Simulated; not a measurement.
BeMe(CN) (C₂H₃BeN). Total charge 0; singlet. Geometry r2SCAN-D4/def2-TZVP, basis def2-TZVP.

```csv
run,HOMO (eV),LUMO (eV)
A,-7.84,-2.22
B,-9.33,-1.43
C,-11.69,0.43
D,-9.08,-1.69
E,-9.51,-1.25
F,-7.90,-2.33
```

B3LYP takes the VWN-RPA correlation.

**Question.** The runs used B3LYP, PBE, PBE0, r2SCAN0, revPBE, ωB97M-V. Estimate which is which.

**Answer.** A revPBE (0 % exact exchange); B PBE0 (25 % exact exchange); C ωB97M-V (range-separated); D B3LYP (20 % exact exchange); E r2SCAN0 (25 % exact exchange); F PBE (0 % exact exchange). Exact exchange lowers occupied and raises empty levels; among semilocal functionals meta-GGAs tend to open the gap a little, and such runs are hard to tell apart. The gap grows from 5.56 eV (PBE) to 12.11 eV (ωB97M-V).

Cost: 6 timed runs behind this (inputs of 7 atoms) took 0.6 to 2.4 s of wall time each (median 0.72 s), on 4 threads of Arm Neoverse V1. The hosts were shared with other jobs. The program was a development build.
